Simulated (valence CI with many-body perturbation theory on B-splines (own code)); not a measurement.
Level structure of Lr⁸⁸⁺

Computed by relativistic CI+MBPT: five valence electrons over a frozen Dirac-Fock core [Ne], a basis of 11 s, 11 p, 10 d, 8 f, 5 g, 2 h functions for each j, with the one-electron correlation potential Σ1, the two-electron term Σ2, the three-electron term Σ3, Breit, model QED; selected CI, second order for the rest, scaled by the run's own slope (own B-spline code, finite nucleus).

No measured spectrum was set against this ion. As an estimate, large intervals hold to a few tenths of a per cent, small ones and those within an open d or f shell to about a per cent. Among the levels kept, up to 3600 cm⁻¹ of a level comes from second order outside the variational space, and about a tenth of that is noise between levels of different J, which matters for small intervals.

Levels 136 to 175 of 175, with energies above the lowest level, (3s^2 3p1/2^2 3p3/2) J=3/2. "Leading %" is the weight of the configuration and term that name the level; weights of strongly mixed levels are sums over their largest components and can fall short. In the jj column 3d3/2^4 stands for four electrons in 3d with j = 3/2.

```csv
No.,Configuration,Term,J,E (eV),Leading %,Second component,g,Leading jj
136,3s3p³3d,²G°,9/2,4778.1,41,17 % 3s²3p3d² ⁴G°,1.129,3s 3p1/2 3p3/2^2 3d5/2 (58 %)
137,3s3p³3d,²P°,3/2,4778.3,45,16 % 3s3p³3d ⁴S°,1.337,3s 3p1/2 3p3/2^2 3d5/2 (80 %)
138,3s3p²3d²,⁴D,5/2,4780.5,17,11 % 3s3p²3d² ⁶D,1.154,3s 3p1/2 3p3/2 3d3/2^2 (98 %)
139,3s3p³3d,⁴D°,7/2,4780.8,18,12 % 3s3p³3d ²G°,1.213,3s 3p1/2 3p3/2^2 3d5/2 (73 %)
140,3p⁴3d,²D,3/2,4781.6,22,8 % 3s3p²3d² ⁴P,1.102,3s 3p1/2 3p3/2 3d3/2^2 (58 %)
141,3s3p²3d²,⁴D,3/2,4784.0,20,14 % 3s3p²3d² ⁶D,1.213,3s 3p1/2 3p3/2 3d3/2^2 (85 %)
142,3s3p³3d,⁴D°,5/2,4785.2,25,11 % 3s3p³3d ²D°,1.179,3s 3p1/2 3p3/2^2 3d5/2 (72 %)
143,3s3p²3d²,²D,5/2,4793.7,26,17 % 3s3p²3d² ⁴P,1.288,3s 3p1/2 3p3/2 3d3/2^2 (96 %)
144,3s3p²3d²,⁴P,1/2,4795.8,21,19 % 3s3p²3d² ⁶D,1.811,3s 3p1/2 3p3/2 3d3/2^2 (80 %)
145,3s3p²3d²,⁴D,7/2,4798.5,10,10 % 3p⁴3d ²F,1.150,3s 3p1/2 3p3/2 3d3/2^2 (70 %)
146,3s3p³3d,²D°,5/2,4800.7,39,22 % 3s3p³3d ⁴P°,1.192,3s 3p1/2 3p3/2^2 3d5/2 (92 %)
147,3s3p³3d,⁴D°,7/2,4805.1,37,12 % 3s3p³3d ²F°,1.203,3s 3p1/2 3p3/2^2 3d5/2 (91 %)
148,3s3p³3d,²P°,3/2,4807.6,22,14 % 3s3p³3d ²D°,1.091,3s 3p1/2 3p3/2^2 3d5/2 (75 %)
149,3s3p³3d,²F°,7/2,4807.8,40,20 % 3s3p³3d ⁴F°,1.197,3s 3p1/2 3p3/2^2 3d5/2 (87 %)
150,3s3p³3d,²D°,5/2,4812.4,30,23 % 3s3p³3d ²F°,1.081,3s 3p1/2 3p3/2^2 3d5/2 (82 %)
151,3s3p³3d,²S°,1/2,4816.8,19,19 % 3s3p³3d ⁴D°,1.214,3s 3p1/2 3p3/2^2 3d5/2 (65 %)
152,3s²3d³,²D,3/2,4817.7,12,10 % 3s²3d³ ⁴F,0.958,3s 3p1/2 3p3/2 3d3/2^2 (55 %)
153,3s3p²3d²,²P,1/2,4828.2,37,21 % 3s3p²3d² ⁴D,1.139,3s 3p1/2 3p3/2 3d3/2^2 (99 %)
154,3s3p³3d,²P°,3/2,4828.6,21,20 % 3s3p³3d ²D°,1.121,3s 3p1/2 3p3/2^2 3d5/2 (82 %)
155,3s3p³3d,²D°,3/2,4835.6,21,11 % 3s3p³3d ²P°,1.196,3s 3p1/2 3p3/2^2 3d5/2 (76 %)
156,3s3p³3d,⁴D°,5/2,4836.0,13,12 % 3s3p³3d ²D°,1.133,3s 3p1/2 3p3/2^2 3d5/2 (72 %)
157,3s²3p3d²,⁴G°,9/2,4838.6,44,22 % 3s3p³3d ²G°,1.135,3s^2 3p3/2 3d3/2 3d5/2 (67 %)
158,3s²3p3d²,²H°,11/2,4839.8,73,24 % 3s²3p3d² ⁴G°,1.112,3s^2 3p3/2 3d3/2 3d5/2 (96 %)
159,3s3p²3d²,²F,5/2,4849.1,29,18 % 3s3p²3d² ⁴G,0.964,3s 3p1/2 3p3/2 3d3/2^2 (88 %)
160,3s²3p3d²,⁴F°,7/2,4851.6,26,18 % 3s3p³3d ²F°,1.196,3s^2 3p3/2 3d3/2 3d5/2 (60 %)
161,3s3p²3d²,²D,3/2,4853.7,15,12 % 3s3p²3d² ⁴F,0.907,3s 3p1/2 3p3/2 3d3/2^2 (82 %)
162,3s²3p3d²,²G°,7/2,4855.0,39,19 % 3s²3p3d² ⁴D°,1.081,3s^2 3p3/2 3d3/2 3d5/2 (92 %)
163,3s3p²3d²,²P,1/2,4858.2,31,22 % 3s3p²3d² ⁴D,1.076,3s 3p1/2 3p3/2 3d3/2^2 (90 %)
164,3s²3p3d²,⁴D°,5/2,4859.2,39,10 % 3s²3p3d² ²D°,1.211,3s^2 3p3/2 3d3/2 3d5/2 (73 %)
165,3s²3p3d²,⁴P°,5/2,4859.8,32,12 % 3s²3p3d² ²D°,1.234,3s^2 3p3/2 3d3/2 3d5/2 (75 %)
166,3s²3p3d²,⁴D°,3/2,4865.3,22,18 % 3s²3p3d² ²D°,1.085,3s^2 3p3/2 3d3/2 3d5/2 (66 %)
167,3s3p³3d,²S°,1/2,4874.9,21,21 % 3s²3p3d² ²S°,1.509,3s^2 3p3/2 3d3/2 3d5/2 (58 %)
168,3s²3p3d²,²G°,7/2,4884.6,32,15 % 3s²3p3d² ²F°,1.095,3s^2 3p3/2 3d3/2 3d5/2 (77 %)
169,3s²3p3d²,²G°,9/2,4887.8,59,16 % 3s²3p3d² ²H°,1.070,3s^2 3p3/2 3d3/2 3d5/2 (84 %)
170,3s²3p3d²,⁴D°,5/2,4894.2,30,19 % 3s²3p3d² ²D°,1.168,3s^2 3p3/2 3d3/2 3d5/2 (70 %)
171,3s²3p3d²,²D°,3/2,4897.3,47,10 % 3s²3p3d² ⁴P°,0.975,3s^2 3p3/2 3d3/2 3d5/2 (86 %)
172,3s²3p3d²,⁴S°,3/2,4906.1,22,13 % 3s3p³3d ²P°,1.312,3s^2 3p3/2 3d3/2 3d5/2 (61 %)
173,3s²3p3d²,²P°,1/2,4907.6,69,19 % 3s²3p3d² ⁴D°,0.624,3s^2 3p3/2 3d3/2 3d5/2 (92 %)
174,3s²3p3d²,²F°,5/2,4911.2,63,12 % 3s²3p3d² ²D°,0.915,3s^2 3p3/2 3d3/2 3d5/2 (79 %)
175,3s²3d³,²D,3/2,4920.8,26,22 % 3s²3d³ ⁴F,0.810,3s^2 3d3/2^3 (59 %)
```

Where two levels of one J and parity lie close, their mixing, g and order are uncertain.

The calculation behind this took 2.5 min of wall time on one thread of Arm Neoverse V1. The host was shared with other jobs, which can slow a run.
